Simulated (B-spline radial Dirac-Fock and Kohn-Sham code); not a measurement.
## Np: scattering cross sections and density moments

System: atomic neptunium in the configuration [Rn] 5f2 6d3 7s2 (an excited configuration).

These are calculated numbers from a radial atomic solver; the model is configuration-average Dirac-Fock orbitals.

- Sum of ⟨r⟩: 60.07 bohr
- Sum of ⟨r²⟩: 107.7 bohr²
- Sum of ⟨1/r⟩: 801.71 per bohr
- Langevin diamagnetic susceptibility: -85.3 × 10⁻⁶ cm³/mol
- Lamb shielding (α²/3)Σ⟨1/r⟩: 14230 ppm

Coherent scattering is the Thomson cross section weighted by f₀², without anomalous dispersion; incoherent scattering is Klein-Nishina weighted by S. The Lamb formula is the non-relativistic shielding expression. Electron correlation is left out.

```
hν (keV)  coherent (b)  incoherent (b)  incoherent per electron (b)
       1          5478           1.754                       0.0189
       2          4942           4.233                       0.0455
 17.4793          1276           24.78                        0.266
      20          1089           26.46                        0.285
      30         642.5           31.24                        0.336
      50         311.9           36.10                        0.388
     200         30.72           34.64                        0.373
    1000         1.514           19.40                        0.209
```

Incoherent scattering overtakes coherent scattering between 50 and 200 keV.
